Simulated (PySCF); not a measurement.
PBE against PBE0 for molecules with a metal or metalloid centre: HOMO–LUMO gap of the Kohn–Sham levels.

Values in eV, from PySCF. Where two bases are given, the first is that of PBE. PBE0 is a level with its own limits.

| system | basis | PBE | PBE0 | PBE − PBE0 |
|---|---|---|---|---|
| Al(H)(Me)2(HOMe) singlet | def2-TZVP | 4.78 | 6.94 | -2.16 |
| Ge(H)3(OSiH3) singlet | def2-TZVP | 5.85 | 8.18 | -2.33 |
| F[SiH](F)CC[Si](F)(F)F singlet | def2-TZVP | 7.16 | 9.47 | -2.30 |
| Al(Cl)(I)(OH) singlet | def2-TZVP | 4.84 | 6.84 | -2.00 |
| Si(Me)2(OH)(SMe) singlet | def2-TZVP | 4.92 | 7.02 | -2.10 |
| In(Et)(Vi)(OEt) singlet | def2-SVP | 3.48 | 5.62 | -2.14 |
| In(All)2(Me) singlet | def2-SVP | 2.74 | 4.42 | -1.69 |
| Al(F)(Br)(Et) singlet | def2-TZVP | 5.55 | 7.58 | -2.03 |
| Si(H)2(Me)(NEt2) singlet | def2-SVP | 5.34 | 7.53 | -2.19 |
| Cd(Cl)(SiH3) singlet | def2-TZVP | 5.13 | 6.99 | -1.86 |
| Sn(H)(F)2(Cl) singlet | def2-TZVP | 5.02 | 7.45 | -2.43 |
| Ge(H)3(NHtBu) singlet | def2-SVP | 5.18 | 7.43 | -2.25 |
| Si(F)2(OH)2 singlet | def2-TZVP | 7.43 | 10.23 | -2.80 |
| Si(OH)3(SiMe3) singlet | def2-SVP | 5.96 | 8.12 | -2.16 |
| Te(NH2)(SeH) singlet | def2-TZVP | 3.04 | 4.87 | -1.83 |
| Si(GeH3)2(Me)(NMe2) singlet | def2-SVP | 4.25 | 6.35 | -2.10 |
| In(OH)3(MeCN) singlet | def2-TZVP | 4.28 | 7.00 | -2.72 |
| Ge(Et)2(OH)2 singlet | def2-SVP | 6.17 | 8.53 | -2.36 |
| Ge(OH)3(SMe) singlet | def2-TZVP | 4.71 | 6.97 | -2.27 |
| Ge(H)3(NEtMe) singlet | def2-TZVP | 4.65 | 6.78 | -2.13 |
| In(Me)(NH2)2 singlet | def2-TZVP | 3.86 | 6.02 | -2.16 |
| Zn(Br)(tBu) singlet | def2-TZVP | 3.06 | 4.75 | -1.69 |
| F[SiH](F)C#C[SiH2]Cl singlet | def2-TZVP | 5.08 | 7.20 | -2.12 |
| Si(F)2(Br)(OH) singlet | def2-TZVP | 6.76 | 9.12 | -2.36 |

The mean difference from PBE0 is -2.17 eV (median -2.16) and the mean absolute one 2.17 eV (median 2.16); PBE lies above in 0 and below in 24 of 24 cases. It is closest for In(All)2(Me) singlet (-1.69), Zn(Br)(tBu) singlet (-1.69), Te(NH2)(SeH) singlet (-1.83) and furthest off for Si(F)2(OH)2 singlet (-2.80), In(OH)3(MeCN) singlet (-2.72), Sn(H)(F)2(Cl) singlet (-2.43).
